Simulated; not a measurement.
Basis sets compared for Cu(NH3)(NCS) (CH₃CuN₂S). Total charge 0; singlet. Geometry PBE-D4/def2-SVP. The program on 2 threads of AMD EPYC 7R13 on a shared host; times are rough, and most runs start from earlier orbitals.

```xyz
8

Cu    0.056    0.021   -0.016
N     1.797    0.687   -0.492
H     2.550    0.258    0.069
H     1.879    1.706   -0.358
H     2.032    0.504   -1.480
N    -1.560   -0.597    0.426
C    -2.648   -1.012    0.726
S    -4.105   -1.567    1.126
```

Binding counts from free atoms (Cu doublet, N quartet, H doublet, C triplet, S triplet) in the same basis, without a counterpoise term.

```
                          level  functions  energy (Eh)  HOMO (eV)  LUMO (eV)  binding per atom (eV)  wall time
                PBE-D4/def2-SVP        106   -2187.1368      -4.18      -1.67                   4.02      1.6 s
               PBE-D4/def2-TZVP        193   -2187.7004      -4.55      -2.03                   3.94      3.2 s
            r2SCAN-D4/def2-TZVP        193   -2188.1597      -4.76      -1.43                   3.79      5.5 s
               PBE0-D4/def2-SVP        106   -2187.1704      -5.33      -0.85                   3.82      2.3 s
PBE0-D4/def2-TZVP (with forces)        193   -2187.7206      -5.62      -1.21                   3.76        7 s
```

Estimate the rows for PBE-D4/def2-TZVPD, r2SCAN-D4/def2-TZVPD, PBE0-D4/def2-TZVPD.


```json
{"level": "PBE-D4/def2-TZVPD", "functions": "232", "energy (Eh)": "-2187.7040", "HOMO (eV)": "-4.69", "LUMO (eV)": "-2.23", "binding per atom (eV)": "3.95", "wall time": "3.9 s"}
{"level": "r2SCAN-D4/def2-TZVPD", "functions": "232", "energy (Eh)": "-2188.1624", "HOMO (eV)": "-4.86", "LUMO (eV)": "-1.62", "binding per atom (eV)": "3.79", "wall time": "7.5 s"}
{"level": "PBE0-D4/def2-TZVPD", "functions": "232", "energy (Eh)": "-2187.7235", "HOMO (eV)": "-5.73", "LUMO (eV)": "-1.49", "binding per atom (eV)": "3.77", "wall time": "7 s"}
```
